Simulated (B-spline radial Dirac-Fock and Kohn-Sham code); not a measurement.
Ionisation cross sections of Se⁺ by electron impact

System: the Se⁺ ion, [Ar] 3d10 4s2 4p3.

Calculated with a B-spline atomic structure program, using the relativistic binary-encounter-Bethe (RBEB) model with Dirac-Fock orbital kinetic energies; direct ionisation only. For shells bound by less than 100 eV the term U + B of the denominator is divided by n when n is 3 or more, and by 2 for n = 1, 2 in singly charged ions. Excitation-autoionisation and multiple ionisation are left out; it is a semi-empirical estimate, least reliable for totals near the maximum.

Orbital inputs (open shells are filled statistically over j, and the NIST value is set on the highest orbital of the configuration average):

```
subshell  N   B (eV)                                  source of B   U (eV)
      1s  2  12755.6                                Dirac-Fock −ε  16006.2
      2s  2   1707.8                                Dirac-Fock −ε   3184.1
   2p1/2  2   1526.6                                Dirac-Fock −ε   3138.8
   2p3/2  4   1484.4                                Dirac-Fock −ε   2986.7
      3s  2    261.5                                Dirac-Fock −ε    742.1
   3p1/2  2    197.7                                Dirac-Fock −ε    682.4
   3p3/2  4    191.5                                Dirac-Fock −ε    653.9
   3d3/2  4    81.81                                Dirac-Fock −ε    527.2
   3d5/2  6    80.84                                Dirac-Fock −ε    520.3
      4s  2    32.62                                Dirac-Fock −ε    94.25
   4p1/2  1    21.64  NIST ionisation energy + computed splitting    68.01
   4p3/2  2    21.20                       NIST ionisation energy    65.36
```

| T (eV) | total (b) | K shell (b) | L shell (b) | M shell (b) | N shell (b) |
| --- | --- | --- | --- | --- | --- |
| 30 | 4.08e+07 | – | – | – | 4.08e+07 |
| 40 | 7.70e+07 | – | – | – | 7.70e+07 |
| 50 | 9.96e+07 | – | – | – | 9.96e+07 |
| 70 | 1.18e+08 | – | – | – | 1.18e+08 |
| 100 | 1.25e+08 | – | – | 3.46e+06 | 1.21e+08 |
| 150 | 1.21e+08 | – | – | 1.05e+07 | 1.11e+08 |
| 200 | 1.13e+08 | – | – | 1.42e+07 | 9.89e+07 |
| 300 | 9.77e+07 | – | – | 1.75e+07 | 8.02e+07 |
| 500 | 7.63e+07 | – | – | 1.81e+07 | 5.82e+07 |
| 1000 | 5.02e+07 | – | – | 1.49e+07 | 3.53e+07 |
| 2000 | 3.10e+07 | – | 8650 | 1.05e+07 | 2.05e+07 |
| 3000 | 2.29e+07 | – | 22400 | 8.12e+06 | 1.47e+07 |
| 5000 | 1.54e+07 | – | 33200 | 5.69e+06 | 9.63e+06 |
| 10000 | 8.78e+06 | – | 35100 | 3.38e+06 | 5.37e+06 |
| 15000 | 6.31e+06 | 21.9 | 31700 | 2.46e+06 | 3.82e+06 |
| 20000 | 4.99e+06 | 65.5 | 28400 | 1.96e+06 | 3.00e+06 |
| 30000 | 3.60e+06 | 116 | 23500 | 1.43e+06 | 2.15e+06 |
| 50000 | 2.42e+06 | 147 | 17800 | 966000 | 1.43e+06 |
| 100000 | 1.47e+06 | 148 | 12000 | 592000 | 865000 |
| 200000 | 973000 | 132 | 8490 | 394000 | 570000 |
| 300000 | 809000 | 124 | 7270 | 329000 | 473000 |
| 1e+06 | 623000 | 121 | 6020 | 256000 | 361000 |

On this grid the total peaks at 100 eV with 1.25 × 10⁻¹⁶ cm², about 4.7 times the lowest threshold.
